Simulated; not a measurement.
Species: the radon ion Rn3+. Configuration: [Ne] 3s2 3p(1/2: 2, 3/2: 3) 3d10 4s2 4p6 4d10 4f14 5s2 5p6 5d10 6s2 6p4 (not the ground configuration). Method: Dirac Kohn-Sham, PBEsol, spin-unpolarised, spherical densities, finite nucleus; open shells fill j = l - 1/2 first; Fermi nuclear charge, rms radius 5.6915 fm; computed with a radial shooting solver on a logarithmic mesh with Libxc functionals.

Normalised radial functions P(r) = r R(r) (large component), r in bohr:

```
   r/bohr * 5d5/2, o 6p1/2 (the largest magnitude, 1.11, reaches the edge; | marks zero, & curves that meet)
0.0007837                             &
0.0009123                             &
 0.001054                             &
 0.001227                             &
 0.001417                             &
 0.001649                             &
  0.00192                             &
 0.002217                             &
 0.002581                             &
 0.002981                             &
  0.00347                             *o
 0.004008                             *o
 0.004666                             *o
 0.005432                             *o
 0.006273                             *o
 0.007303                             *o
 0.008434                             * o
 0.009818                             * o
  0.01134                             * o
   0.0132                             * o
  0.01537                             *  o
  0.01775                             |* o
  0.02066                             |* o
  0.02386                             |*  o
  0.02778                             | * o
  0.03208                             |  &
  0.03735                             |  &
  0.04348                             | o  *
  0.05021                             |o    *
  0.05845                             o      *
  0.06751                           o |       *
  0.07859                          o  |         *
  0.09076                         o   |         *
   0.1057                        o    |         *
    0.123                        o    |       *
   0.1421                          o  |     *
   0.1654                            o|*
    0.191                         *   | o
   0.2223                    *        |    o
   0.2568                *            |      o
   0.2989              *              |      o
    0.348                *            |   o
   0.4019                    *        o
   0.4679                        o   *|
   0.5404                    o        |      *
   0.6291                  o          |               *
   0.7265                    o        |                      *
   0.8458                        o    |                          *
   0.9846                             | o                        *
    1.137                             |        o              *
    1.324                             |               o   *
    1.529                             |              *   o
     1.78                             |         *          o
    2.055                             |     *            o
    2.393                             |  *            o
    2.786                             |*         o
    3.217                             |*     o
    3.745                             *   o
    4.325                             * o
    5.035                             *o
    5.815                             &
     6.77                             &
```

5d5/2: eigenvalue -82.703 eV, 2 radial nodes at r = 0.172, 0.478 bohr, <r> = 1.05 bohr, 90 % of the charge inside 1.54 bohr. 6p1/2: eigenvalue -40.303 eV, 4 radial nodes at r = 0.0584, 0.172, 0.403, 0.943 bohr, <r> = 1.94 bohr, 90 % of the charge inside 2.78 bohr.

Cost: the calculation behind this needed 0.22 s (wall time) on one thread (processor not recorded).
